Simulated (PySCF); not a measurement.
**Am⁸⁸⁺: ionisation energy**

Am⁸⁸⁺ [He] 2s2 2p3 [2p1/2^2 2p3/2^1, M_J = 3/2] → Am⁸⁹⁺ [He] 2s2 2p2 [2p1/2^2, M_J = 0], as a difference of total energies. Calculation: PySCF 2.14, in an even-tempered Gaussian basis (16 s from 90 bohr⁻², ratio 2.4; 14 p from 120 bohr⁻², ratio 2.4; 5 d from 380 bohr⁻², ratio 2.6; 4 f from 570 bohr⁻², ratio 2.6); the two-component X2C-1e Hamiltonian. Correlated levels: nothing frozen; the 26 highest virtual spinors dropped. "Screened" scales the spin-orbit matrix elements by Boettger's factors to mimic the two-electron term; Breit and QED terms are absent.

```
                    method  ionisation energy (eV)
           GHF (spin-free)                 29818.7
          GMP2 (spin-free)                 29819.3
 GHF (screened spin-orbit)                 28516.0
GMP2 (screened spin-orbit)                 28516.7
```

For this ion Breit and QED terms and the two-electron picture change, all absent here, outweigh the correlation shift from GHF to GMP2.

The spin-free rows relax to the high-spin LS determinant and lack the spin-orbit shift.

The labels give the starting determinants; with spin-orbit coupling the two ends relaxed to ⟨J²⟩ = 3.75, ⟨L²⟩ = 2.67, ⟨S²⟩ = 1.46 and ⟨J²⟩ = 0.00, ⟨L²⟩ = 1.33, ⟨S²⟩ = 1.33.

For comparison: 28500 ± 300 eV (theoretical estimate listed by NIST; NIST Atomic Spectra Database, ionization energies).
